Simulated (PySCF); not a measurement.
PySCF was given this input:
```python
from pyscf import gto, scf

mol = gto.M(
    atom='''
O     1.13393356   -0.59547373    0.06006873
C    -0.17204899    0.04624794   -0.01054587
O    -0.11749047    1.27346465    0.03311655
O    -1.10808714   -0.72896887   -0.10125746
H     1.76544629    0.13033604    0.12785263
''',
    basis='cc-pvdz',
    charge=-1,
    verbose=4,
)

mf = scf.RHF(mol)
mf.kernel()
```

**Question.** What does this run give for the number of basis functions, HOMO energy, total energy, Mulliken (on the basis functions themselves) charges in atom order, nuclear repulsion energy, HOMO-LUMO gap?

**Answer.** 
| Property | Result |
|---|---|
| number of basis functions | 61 |
| HOMO energy | -4.94 eV |
| total energy | -263.100685 Ha |
| Mulliken (on the basis functions themselves) charges in atom order | O1 -0.45, C2 0.47, O3 -0.60, O4 -0.56, H5 0.13 |
| nuclear repulsion energy | 113.5196 Eh |
| HOMO-LUMO gap | 15.55 eV |

The gap is specific to this basis: the anion's LUMO is unbound (positive energy), and cc-pVDZ has no diffuse functions, which would lower it and narrow the gap.
